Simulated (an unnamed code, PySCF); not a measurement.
Gas-phase reaction R1 + 2 R2 → P1, each structure at its B3LYP-D3(BJ)/def2-TZVP stationary point, reached from a drawn start (curvature not checked).
R1, MoO2 (SMILES [O]=[Mo]=[O]) (charge 0, multiplicity 3):
```xyz
3

Mo     0.004     0.005    -0.612
O      1.425    -0.006     0.315
O     -1.429     0.001     0.297
```
P1, H4MoO4 (SMILES [OH][Mo]([OH])([OH])[OH]) (charge 0, multiplicity 3, Z-matrix in Å and degrees):
```
Mo
O 1 1.8923
H 2 0.9646 1 122.80
O 1 1.8975 2 114.55 3 -105.71
H 4 0.9666 1 118.40 2 109.87
O 1 1.9182 2 118.12 3 103.15
H 6 0.9642 1 120.49 2 75.01
O 1 1.9296 2 108.57 3 4.39
H 8 0.9672 1 112.91 2 115.12
```
R2: H2O (SMILES O), charge 0, multiplicity 1.

```
level                     reaction energy (kcal/mol)   cost
------------------------  --------------------------  -----
HF/def2-TZVPP                                 -93.64      -
HF/def2-QZVPP                                 -94.23      -
PBE/def2-TZVPP                                -64.69     ×1
PBE-D3(BJ)/def2-TZVPP                         -67.26     ×1
PBE-D4/def2-TZVPP                             -67.39     ×1
BLYP/def2-TZVPP                               -61.01     ×1
BLYP-D3(BJ)/def2-TZVPP                        -66.71     ×1
revPBE-D4/def2-TZVPP                          -62.78     ×1
r2SCAN/def2-TZVPP                             -73.38     ×2
B97M-V/def2-TZVPP                             -77.50     ×2
B3LYP/def2-TZVPP                              -71.31     ×1
B3LYP-D4/def2-TZVPP                           -75.60     ×1
PBE0-D3(BJ)/def2-TZVPP                        -77.31     ×1
CAM-B3LYP/def2-TZVPP                          -80.92     ×2
CAM-B3LYP-D4/def2-TZVPP                       -83.29     ×2
B2PLYP-D3(BJ)/def2-TZVPP                      -64.68     ×2
MP2/def2-TZVPP                               -130.42      -
SCS-MP2/def2-SVP                             -135.37      -
CCSD/def2-SVP                                 -84.16      -
CCSD(T)/def2-TZVPP                            -84.34  ×200*
```

P less R. No zero-point or thermal terms; singlets are restricted closed shells; open shells are unrestricted; no spin–orbit coupling. One arrangement of each flexible species, with no search for the lowest. The spin states of the d-block species are the ones drawn and need not be the lowest.

Correlated levels freeze the cores.

Doubts at one or more of the structures used: a spin-contaminated determinant (HF/def2-TZVPP, HF/def2-QZVPP, MP2/def2-TZVPP, SCS-MP2/def2-SVP, CCSD/def2-SVP, CCSD(T)/def2-TZVPP); T1 above 0.05 (CCSD/def2-SVP, CCSD(T)/def2-TZVPP); a doubt about the state reached (CCSD/def2-SVP, CCSD(T)/def2-TZVPP).

The values were computed with the unnamed code (Gaussian orbitals); PySCF for the D3/D4 terms. No computed number here is a measurement. Elements past Kr take the def2 small-core potentials, without spin–orbit coupling.

Costs are rough ratios of core time to PBE/def2-TZVPP (about 28 s over the structures, on one shared machine); a dash marks a level with no comparable run of its own. A star marks coupled-cluster runs past 200 virtual orbitals, where the program's memory plan changes under this machine's limit, so their costs aren't comparable with smaller runs.

The unnamed code is an electronic-structure program.
